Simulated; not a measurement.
Computed with an electronic-structure code on PBE0-D4/def2-TZVP structures; ΔE is electronic, products minus reactants. CBS: MP2 limit from def2 TZ/QZ plus the TZ coupled-cluster correction, frozen cores. Functionals use def2-TZVPP. HSE06 is defined as in plane-wave codes. One conformer a species, not always the lowest.

Consider the ligand exchange at a B–C bond: `BC(=N)CF` + `CNC` → `BN(C)C` + `N=CCF`.

```tsv
level	ΔE (kcal/mol)	difference from CCSD(T)/CBS
LDA (SPW92)	-45.5	-4.4
PBE0-D4	-41.1	0.0
CAM-B3LYP-D4	-41.7	-0.6
ωB97X-V	-40.1	1.0
B2PLYP	-41.2	-0.1
HSE06	-41.0	0.1
BHLYP	-40.4	0.7
CCSD(T)/def2-TZVPP	-41.4	-0.3
MP2/def2-QZVPP	-41.8	-0.7
SCS-MP2/def2-QZVPP	-40.9	0.2
CCSD(T)/CBS	-41.1	0
```

Largest T1 diagnostic among the species: 0.012.

Leaving LDA and LC-ωPBE aside and taking each functional with its dispersion term where it has one, the values spread over 1.6 kcal/mol, from CAM-B3LYP-D4 to ωB97X-V. LDA lies −4.2 kcal/mol from PBE without D4. In def2-TZVPP, CCSD(T) changes the Hartree–Fock value by −3.8 kcal/mol (the triples alone add −0.6 kcal/mol) and MP2 changes it by −4.4 kcal/mol.

CCSD(T)/CBS has its own doubt, a few kJ/mol and more with outer-core shells, so smaller differences from it don't rank the levels.

Wall times of runs on species here (8 to 12 atoms): LC-wPBE/def2-TZVPP single point (2 runs), 2 to 3.5 s each; PBE0-D4/def2-TZVP vibrational analysis (4 runs), 67 s to 5 min each. They ran on 2 threads of Arm Neoverse V1 or Arm Neoverse V2 (where recorded). Some hosts were shared, so the times are rough. The program was a development build.
